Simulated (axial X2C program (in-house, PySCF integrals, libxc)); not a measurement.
# Excited states of RfN⁻ by EOM-EE-CCSD

Calculated with an in-house all-electron X2C program for linear molecules (integrals from PySCF): two-component X2C with atomic mean-field Coulomb and Gaunt terms, Gaussian nuclei, basis Rf dyall-acv3z, N dyall-av3z with contracted cores.

R = 1.801 Å (near the PBE0 minimum at charge -1 of the determinant lowest at the starting distance; the state shown can have its own minimum elsewhere).

Vertical excitation energies from the closed-shell determinant state of RfN⁻:

```tsv
Ω	excitation (eV)	cm⁻¹	hole of the leading pair	particle of the leading pair	weight of the pair (for Ω = 0 its time-reversed partner can hold as much again)	singles weight
0⁻	1.396	11256	36% Rf sσ, 23% N pσ, 23% Rf dσ	60% Rf pπ, 21% Rf dπ, 6% Rf dσ	0.47	0.94
0⁺	1.452	11709	35% Rf sσ, 25% N pσ, 23% Rf dσ	64% Rf pπ, 22% Rf dπ	0.47	0.94
1	1.512	12195	30% N pσ, 26% Rf sσ, 24% Rf dσ	58% Rf pπ, 20% Rf dπ, 7% Rf dσ	0.84	0.93
2	1.832	14777	32% Rf sσ, 26% N pσ, 23% Rf dσ	79% Rf pπ, 15% Rf dπ	0.93	0.94
1	1.909	15397	32% N pσ, 25% Rf sσ, 24% Rf dσ	82% Rf pπ, 13% Rf dπ	0.74	0.92
0⁻	1.975	15926	30% N pσ, 27% Rf sσ, 24% Rf dσ	55% Rf pσ, 22% Rf sσ, 10% Rf dσ	0.46	0.93
1	1.992	16065	31% N pσ, 26% Rf sσ, 24% Rf dσ	51% Rf pσ, 20% Rf sσ, 15% Rf pπ	0.83	0.92
0⁺	2.034	16409	33% N pσ, 24% Rf dσ, 23% Rf sσ	67% Rf pσ, 16% Rf sσ, 10% Rf dσ	0.43	0.92
2	2.179	17576	61% N pπ, 31% Rf dπ	58% Rf pπ, 19% Rf dπ, 8% Rf dσ	0.83	0.90
```

This point took 2.1 min on 1 thread of Arm Neoverse V1 (shared host).

Reference electrons by ω block (each with its −ω partner): 1/2: 31, 3/2: 16, 5/2: 7, 7/2: 2. 18 electrons of RfN⁻ correlated (inner shells frozen), 84 natural virtual spinors (a truncated set); levels can be off by some tenths of an eV. Roots sought by Ω: (0: 5, 1: 4, 2: 3, 3: 1); rows need 60 % singles weight and stop where some Ω has no more roots. Missing are any skipped roots, higher Ω and states of a further excitation; these come out far too high here and may in truth be low or lowest. T1 of the reference 0.040 (Lee–Taylor). Some roots did not converge and are left out. The highest Hartree–Fock level of the anion lies at -1.99 eV; relaxation, partly offset by correlation, puts the detachment threshold some tenths of an eV to over one eV lower in magnitude, and states above it are held by the basis set and are not bound. Number of frozen shells: Rf 5 s, 4 p, 3 d, 2 f; N 1 s. Large amplitudes in the reference (orbital relaxation or multireference character) lower the reliability.
